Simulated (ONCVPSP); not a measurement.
Transferability test, ONCV potential for potassium (K)

- Element: K (Z = 19)
- Generator: ONCVPSP 4.0.1
- Type: optimised norm-conserving Vanderbilt (ONCV)
- Functional: PBEsol
- Relativity: scalar-relativistic
- Frozen core: [Ar]
- Valence charge: 1
- Reference configuration: 4s0.75 4p0.25
- Partial waves: 4s: rc 4.00 bohr, ncon 3, nbas 8, qcut 1.3 1/bohr, 1 projector; 4p: rc 4.00 bohr, ncon 3, nbas 7, qcut 1.9 1/bohr, 2 projectors, debl 2.5 Ha; d scattering state at 0.02 Ha: rc 3.50 bohr, ncon 4, nbas 8, qcut 2.5 1/bohr, 2 projectors, debl 3.3 Ha
- Local potential: polynomial inside 2.40 bohr (lpopt 5, dvloc0 4 Ha)
- Core correction: Teter function, fcfact 2.25, rcfact 1.75

Energies are relative to the spin-unpolarised reference configuration 4s0.75 4p0.25; without spin polarisation the order of configurations can differ from experiment.

| valence configuration | charge | ΔE all-electron (eV) | error AE − PS (meV) |
| --- | --- | --- | --- |
| 4s1 4p0 | 0 | -0.377 | -1.7 |
| 4s0.5 4p0 | +0.5 | 1.244 | -15 |
| 4s0 4p1 | 0 | 1.141 | -5.8 |

Note: no bound ghost flagged; GHOST(+) flagged for p at 66.3 eV, p at 144.2 eV, p at 279.6 eV.

Time and hardware: the ONCVPSP run behind this took 3.2 s of wall time on one thread (processor not recorded).
